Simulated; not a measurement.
## Energy profile

The step: CH₇NSi ([CH3][SiH2][NH2]) + AsH₃ → SiAsNH₆ ([NH2][SiH2][AsH2]) + CH₄; bonds formed: Si1–As7, C2–H6; bonds broken: Si1–C2, H6–As7 (atoms numbered as in the saddle structure below).

Si1  (-0.068, 0.312, -0.659)
C2  (0.148, -1.297, 0.666)
H3  (1.394, 0.600, -0.623)
H4  (-1.540, 0.363, -0.435)
N5  (-0.157, 0.068, -2.352)
H6  (0.064, 0.029, 1.034)
As7  (-0.071, 1.975, 1.378)
H8  (1.104, -1.463, 1.165)
H9  (0.138, -1.940, -0.225)
H10  (-0.693, -1.607, 1.288)
H11  (-1.023, -0.065, -2.849)
H12  (0.650, 0.069, -2.956)
H13  (1.139, 1.568, 2.212)
H14  (-1.085, 1.389, 2.355)
(Å)

Electronic energies by CCSD(T) at an estimated basis limit (MP2 extrapolated from triple and quadruple zeta, plus CCSD(T) − MP2 in triple zeta), on PBE0-D4/def2-TZVP structures; CH10AsNSi, closed shell; no counterpoise correction. Computed with an electronic-structure code (basis: def2-TZVPP and def2-QZVPP); correlated methods freeze the cores. Filled d shells of the heavier atoms are correlated. The def2 sets are not built for correlating such inner shells, so the correlated values are less sure here. Extrapolation: Hartree–Fock as exp(−7.88 √X), correlation as X^−2.97.

Problem. Give the profile in kcal/mol, counted from the separated reactants. (An estimate is asked for; the value comes from the calculation.)

Solution. By the calculation:
```tsv
point	kcal/mol
separated: CH7NSi (linked as [CH3][SiH2][NH2]; Si1, C2, H3, H4, N5, H8, H9, H10, H11, H12; singlet) + AsH3 (H6, As7, H13, H14; singlet)	0.00
start structure	-1.58
saddle	59.00
end structure	-9.59
separated: SiAsNH6 (linked as [NH2][SiH2][AsH2]; Si1, H3, H4, N5, As7, H11, H12, H13, H14; singlet) + CH4 (C2, H6, H8, H9, H10; singlet)	-8.37
```

The T1 diagnostic stays at or below 0.013.

For scale, one of the runs: CCSD(T)/def2-TZVPP, 292 basis functions, launched by `dft run in.yaml --threads 8 --pin off --events-out ev --progress --plain --max-ram 19148MiB`. Hardware: 8 CPU threads of an Arm Neoverse V1, shared host. Wall time 4.4 min; peak host memory 8.8 GiB.
